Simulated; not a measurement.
Results of a calculation; reference values are marked as such.
All-electron atom: Ce in [Xe] 4f1 5d1 6s2. Code: a radial shooting solver on a logarithmic mesh with Libxc functionals. Model: scalar-relativistic Kohn-Sham, PBEsol, spin-polarised, spherical densities, finite nucleus; open shells are filled with parallel spins first (spin-orbit coupling, left out, can overturn this in heavy ions); Fermi nuclear charge, rms radius 4.8771 fm.

Unscreened Slater integrals over Kohn-Sham orbitals (hartree). They are taken over the spin-up orbitals.

F0(5d,5d): 0.31370
F2(5d,5d): 0.15740
F4(5d,5d): 0.10209
F0(5d,6s): 0.24191
G2(5d,6s): 0.075856
F0(5d,4f): 0.40602
F2(5d,4f): 0.10811
F4(5d,4f): 0.054912
G1(5d,4f): 0.062794
G3(5d,4f): 0.046791
G5(5d,4f): 0.034731
F0(5d,5p): 0.37842
F2(5d,5p): 0.17134
G1(5d,5p): 0.19294
G3(5d,5p): 0.11834
F0(6s,6s): 0.21126
F0(6s,4f): 0.27362
G3(6s,4f): 0.011635
F0(6s,5p): 0.26351
G1(6s,5p): 0.019036
F0(4f,4f): 0.85105
F2(4f,4f): 0.39296
F4(4f,4f): 0.24431
F6(4f,4f): 0.17514
F0(4f,5p): 0.59651
F2(4f,5p): 0.22488
G2(4f,5p): 0.13387
G4(4f,5p): 0.10039
F0(5p,5p): 0.51181
F2(5p,5p): 0.27551

Derived for the open shells (J is the average intra-shell exchange parameter used in DFT+U). 4f: F4/F2 = 0.622, F6/F2 = 0.446, J = (286 F2 + 195 F4 + 250 F6)/6435 = 0.03167 hartree. 5d: Racah B = F2/49 - 5 F4/441 = 0.002055 hartree, C = 35 F4/441 = 0.008103 hartree, C/B = 3.94, F4/F2 = 0.649, J = (F2 + F4)/14 = 0.01853 hartree.

Time and hardware: the calculation behind this took 0.26 s on one thread (processor not recorded).
